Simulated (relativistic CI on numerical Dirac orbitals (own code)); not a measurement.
**Radial parameters of Am45+**

Calculated at this level of theory: Dirac-Coulomb-Breit CI, orbitals from a KLI potential per configuration, model QED, unscaled Slater integrals (own radial code, finite nucleus).

Slater integrals F^k, G^k are unscaled and averaged over j, outside the closed core [Ar] 3d10; ζ comes from projecting the Hamiltonian with its Breit term on Σ l·s of the shell.

- 4s2 4p6 4d10 4f4: F^2(4f,4f) = 366310, F^4(4f,4f) = 240140, F^6(4f,4f) = 176060, ζ(4f) = 39738 cm⁻¹; <r>(4f) = 0.2901, <r^2>(4f) = 0.09563 (bohr units).
- 4s2 4p6 4d10 4f3 5s: F^2(4f,4f) = 368770, F^4(4f,4f) = 241840, F^6(4f,4f) = 177350, ζ(4f) = 40357, G^3(4f,5s) = 47524 cm⁻¹; <r>(4f) = 0.2884, <r^2>(4f) = 0.09452, <r>(5s) = 0.5187, <r^2>(5s) = 0.3006 (bohr units).
- 4s2 4p5 4d10 4f5: ζ(4p) = 1.6945e+06, F^2(4f,4f) = 365760, F^4(4f,4f) = 239750, F^6(4f,4f) = 175770, F^2(4p,4f) = 329540, G^2(4p,4f) = 260430, G^4(4p,4f) = 191230, ζ(4f) = 39363 cm⁻¹; <r>(4p) = 0.3072, <r^2>(4p) = 0.1073, <r>(4f) = 0.2904, <r^2>(4f) = 0.09589 (bohr units).

Averages of the first 10 configurations, taken without configuration mixing, which lowers the lowest level and can move excited configurations by several eV; other configurations of the list can lie among them:

```json
{"Configuration": "4s2 4p6 4d10 4f4", "Parity": "even", "States": "1001", "Average energy above the lowest level (eV)": "50.0"}
{"Configuration": "4s2 4p6 4d10 4f3 5s", "Parity": "odd", "States": "728", "Average energy above the lowest level (eV)": "467.5"}
{"Configuration": "4s2 4p5 4d10 4f5", "Parity": "even", "States": "12012", "Average energy above the lowest level (eV)": "834.1"}
{"Configuration": "4s2 4p6 4d10 4f2 5s2", "Parity": "even", "States": "91", "Average energy above the lowest level (eV)": "901.3"}
{"Configuration": "4s 4p6 4d10 4f5", "Parity": "odd", "States": "4004", "Average energy above the lowest level (eV)": "1221.6"}
{"Configuration": "4s2 4p6 4d10 4f2 5s 5p", "Parity": "odd", "States": "1092", "Average energy above the lowest level (eV)": "1057.7"}
{"Configuration": "4s2 4p6 4d10 4f3 5d", "Parity": "odd", "States": "3640", "Average energy above the lowest level (eV)": "805.3"}
{"Configuration": "4s2 4p6 4d10 4f2 5p2", "Parity": "even", "States": "1365", "Average energy above the lowest level (eV)": "1222.5"}
{"Configuration": "4s2 4p6 4d9 4f3 5s2", "Parity": "odd", "States": "3640", "Average energy above the lowest level (eV)": "1256.9"}
{"Configuration": "4s2 4p6 4d10 4f3 6s", "Parity": "odd", "States": "728", "Average energy above the lowest level (eV)": "1135.7"}
```

Run time: the run behind this needed 1.7 s of wall time on one thread (processor not recorded).
